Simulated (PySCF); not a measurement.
Input of an EPR job (settings, then geometry in Å):

```
{"job": {"kind": "epr", "basis": "pcH-1"}, "charge": 1, "multiplicity": 2}
C     -0.902627     1.655026    -0.485936
C      0.162043     0.682513    -0.214607
N      1.425774     0.999215    -0.337992
C      2.421837     0.196214    -0.106567
C      2.148493    -1.118530     0.308597
N      0.901117    -1.465216     0.433949
C     -0.105231    -0.668585     0.203144
C     -1.474190    -1.175565     0.376020
N     -2.477859    -0.462963     0.181380
H     -0.467509     2.585750    -0.842911
H     -1.483710     1.847472     0.416688
H     -1.605736     1.268285    -1.223902
H      3.428763     0.565736    -0.239023
H      2.920287    -1.841268     0.525545
H     -1.486773    -2.225288     0.687813
H     -3.412280    -0.833852     0.306391
```

Method used: UKS B3LYP, pcH-1 on C H N, non-relativistic, mean-field spin-orbit, GIAO in PySCF 2.14.0. The structure is a single GFN2-xTB conformer in the gas phase; no vibrational or solvent corrections. Couplings are sensitive to structure, and on GFN2-xTB geometries they can be far from those on DFT ones, by a factor of two or more for some ions and for spin on atoms past the first row.

Output of the driver script. Atoms in this output count from 0.

```
UKS, coarse grid
  cycle   1  E = -396.71832529  |g| = 3.52e-01
  cycle   2  E = -396.23695921  |g| = 9.53e-01
  cycle   3  E = -396.73527527  |g| = 2.84e-01
  cycle   4  E = -396.77504516  |g| = 8.92e-02
  cycle   5  E = -396.77288870  |g| = 1.10e-01
  cycle   6  E = -396.77850625  |g| = 3.28e-02
  cycle   7  E = -396.77897814  |g| = 1.07e-02
  cycle   8  E = -396.77902395  |g| = 5.42e-03
  cycle   9  E = -396.77903629  |g| = 3.20e-03
  cycle  10  E = -396.77904086  |g| = 1.62e-03
  cycle  11  E = -396.77904216  |g| = 7.71e-04
UKS, final grid
  cycle   1  E = -396.77907227  |g| = 2.36e-03
  cycle   2  E = -396.77902907  |g| = 9.26e-03
  cycle   3  E = -396.77907544  |g| = 4.04e-04
  cycle   4  E = -396.77907550  |g| = 2.37e-04
  cycle   5  E = -396.77907552  |g| = 1.71e-04
  cycle   6  E = -396.77907554  |g| = 7.54e-05
  cycle   7  E = -396.77907555  |g| = 7.72e-06
E = -396.77907555 Eh   <S^2> = 0.7532 (exact 0.7500)
g shifts (ppm)      1          2          3
  rmc          -229       -229       -229
  gc             11         14        -25
  oz_so         -47        977       2944
  total        -265        762       2691
hyperfine (MHz)  atom isotope    a_iso     a_fc   dipolar eigenvalues
    0   13C      33.56      33.56     -3.72     -2.95      6.67
    1   13C     -24.24     -24.24    -15.08     -9.27     24.35
    2   14N      55.67      55.67    -16.83    -14.53     31.36
    3   13C     -25.65     -25.65    -12.01     -6.64     18.65
    4   13C     -19.69     -19.69    -10.91     -8.15     19.06
    5   14N      47.82      47.82    -11.93    -11.12     23.05
    6   13C     -21.20     -21.20    -14.31    -11.34     25.65
    7   13C      30.93      30.93     -6.91     -2.24      9.15
    8   14N      28.40      28.40     -6.06     -4.91     10.98
    9    1H      33.77      33.77     -3.82      0.35      3.46
   10    1H      -3.73      -3.73     -3.46     -0.43      3.89
   11    1H      -1.25      -1.25     -3.95     -0.36      4.31
   12    1H      81.76      81.76     -5.86     -3.93      9.79
   13    1H      60.93      60.93     -5.55     -3.46      9.01
   14    1H      96.64      96.64     -4.12      1.66      2.46
   15    1H      36.01      36.01     -6.73     -4.72     11.44
```

|g| in the SCF lines is the orbital gradient. In the g block, columns 1 to 3 are the principal axes in rising order; rmc is the relativistic mass correction, gc the gauge correction and oz_so the orbital-Zeeman/spin–orbit term. a_fc is the Fermi-contact part of a_iso, here all of it, since this run has no spin–orbit term in the hyperfine coupling.

(1) What does the output say about convergence, stability and spin contamination?

(2) What are the principal g values and g_iso?

(3) Which couplings shape the isotropic spectrum at natural abundance (0.05 mT or more)? Keep the log's numbering.

(4) What are the principal values of the full tensor of atom 6 (13C)?

## Answers

(1) The SCF converged after 18 cycles in all, 11 of them on the coarse grid; no stability test was run. ⟨S²⟩ = 0.7532 against the exact 0.7500, so spin contamination is small.

(2) Adding the total shifts to 2.002319 gives 2.00205, 2.00308, 2.00501; their mean shift is 1063 ppm, so g_iso = 2.00338.

(3) atom 14 (1H, I = 1/2): 96.6 MHz = 3.45 mT in magnitude, a 1:1 doublet; atom 12 (1H, I = 1/2): 81.8 MHz = 2.92 mT in magnitude, a 1:1 doublet; atom 13 (1H, I = 1/2): 60.9 MHz = 2.17 mT in magnitude, a 1:1 doublet; atom 2 (14N, I = 1): 55.7 MHz = 1.99 mT in magnitude, a 1:1:1 triplet; atom 5 (14N, I = 1): 47.8 MHz = 1.71 mT in magnitude, a 1:1:1 triplet; atom 15 (1H, I = 1/2): 36.0 MHz = 1.28 mT in magnitude, a 1:1 doublet; atom 8 (14N, I = 1): 28.4 MHz = 1.01 mT in magnitude, a 1:1:1 triplet; and 1 smaller. Together 1728 lines to first order. Nuclei that the bonding pattern makes equivalent are averaged, as if the motion that swaps them (rotation, inversion, ring flip) were fast. The three 1H nuclei of mean +9.6 MHz run from -3.7 to 33.8 MHz in the frozen geometry.

(4) a_iso plus each dipolar eigenvalue: -35.51, -32.54, 4.45 MHz.

The species is `[H]/N=C/C1=N[CH][CH+]N=C1C` [radical] (charge +1). The run used 295 basis functions and 7 iterations of the response equations. The SMILES `[H]/N=C/C1=N[CH][CH+]N=C1C` draws the unpaired electron on C5, whose computed spin population is only +0.03.

Conformer computed: `[H]/[N:9]=[CH:8]/[C:7]1=[N:6][CH:5][CH+:4][N:3]=[C:2]1[CH3:1]`: N6–C7–C8–N9 179°.
Labels such as C1 count atoms from 1, the log's own numbers from 0.

The PySCF run behind this (16 atoms in its input) needed 91 s of wall time on one thread of Arm Neoverse V1, with a peak memory of 1.1 GiB. The host was shared, so the time is rough.
